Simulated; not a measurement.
Problem. Charge is removed step by step from the 3s down level of the silver ion Ag26+, starting from [Ne] 3s(up 1, down 1) 3p6 3d3. All-electron calculation, non-relativistic Kohn-Sham, BLYP, spin-polarised, spherical densities, point nucleus; open shells are filled with parallel spins first (spin-orbit coupling, left out, can overturn this in heavy ions); relativity is left out, which matters for an element this heavy. Program: a radial shooting solver on a logarithmic mesh with Libxc functionals. At the starting occupation the eigenvalue is -1581.0 eV. Estimate the energy to remove one whole electron from this level, the eigenvalue at the end, and how far E(n) bends from a straight line.

Solution. Delta-SCF 1611.5 eV; final eigenvalue -1642.0 eV; the deviation from the straight line is -7.626 eV at 0.5 electron removed, the largest on the grid computed. Slater's transition state (half an electron removed) gives 1611.5 eV. Integrating minus the eigenvalue over the occupation (Janak's theorem) gives 1611.5 eV. The mean slope of the eigenvalue, de/dn, is 61.0 eV per electron.

Cost: 11 timed runs behind this took 0.07 to 0.09 s of wall time each (median 0.08 s), on one thread (processor not recorded).
